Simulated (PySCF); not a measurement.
All values below come from B3LYP-D3(BJ)/def2-TZVP // BP86-D3(BJ)/def2-SVP in PySCF 2.14.0. Isolated molecules, 0 K electronic values unless said otherwise. One relaxed conformer stands for a flexible species; it need not be the lowest. B3LYP has the VWN-RPA correlation part, as in Gaussian. 

Reference species: [Zn(N(CH3)2)2] (neutral, multiplicity 1).

The mean distance from the central atom to its bonded neighbours is 1.814 Å, the LUMO is -0.55 eV and the charge on the central atom (meta-Löwdin) is 1.12 e.

Changed species: [Zn(OH)2] (0 of 2 OH replaced by N(CH3)2; the reference has 2 of 2 OH replaced by N(CH3)2).

Q: What does the change do to the mean distance from the central atom to its bonded neighbours, LUMO and charge on the central atom (meta-Löwdin)?

A: the mean distance from the central atom to its bonded neighbours falls by 0.035 Å, to 1.779 Å; the LUMO falls by 0.97 eV, to -1.52 eV; the charge on the central atom (meta-Löwdin) rises by 0.16 e, to 1.28 e.
